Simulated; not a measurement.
Reactions of C$_{6}$H$_{14}$Sn (`C[CH](C)[Sn][CH](C)C`).

Program: an electronic-structure code. Geometries: PBE0-D4/def2-TZVP. ΔE: electronic, gas phase. CCSD(T)/CBS adds triple-zeta CCSD(T) − MP2 to the extrapolated MP2 energy (def2 sets, frozen cores). This one scheme is used for every species, atoms too. Open shells (•) are unrestricted, without spin–orbit coupling. Spin–orbit coupling would lower the free atoms: a little for C; strongly for Sn. def2 core potentials past Kr. Bonds to In, Mg, Sn are less sure, by a few kJ/mol each and by 10 to 20 or more in all where they break to atoms, as the def2 sets lack core-valence functions. One conformer a species, not always the lowest.

```tsv
reaction	HF/CBS(def2) (kcal/mol)	CCSD(T)/CBS(def2) (kcal/mol)
`C[CH](C)[Sn][CH](C)C` + H–F → `C[CH](C)[Sn][F]` + `CCC`	-44.9	-34.0
`C[CH](C)[Sn][CH](C)C` → 6 C• + 14 H• + Sn•	1424.2	1905.2
`C[CH](C)[Sn][CH](C)C` + `[OH][In]([SH])[Cl]` → `C[CH](C)[Sn][Cl]` + `C[CH](C)[In]([OH])[SH]`	-9.3	-10.9
`C[CH](C)[Sn][CH](C)C` + HCl → `C[CH](C)[Sn][Cl]` + `CCC`	-53.0	-43.4
`C[CH](C)[Sn][CH](C)C` + `[Cl][Mg][Cl]` → `C[CH](C)[Sn][Cl]` + `C[CH](C)[Mg][Cl]`	13.0	12.7
```

Largest T1 diagnostic: 0.015, for `[OH][In]([SH])[Cl]`.

Wall-clock times of runs on species here: PBE0-D4/def2-TZVP vibrational analysis (7 runs), 1.2 s to 3.4 min each. They ran on 2 to 8 threads of Arm Neoverse V1 or Arm Neoverse V2 (where recorded). Some shared hosts; development build.
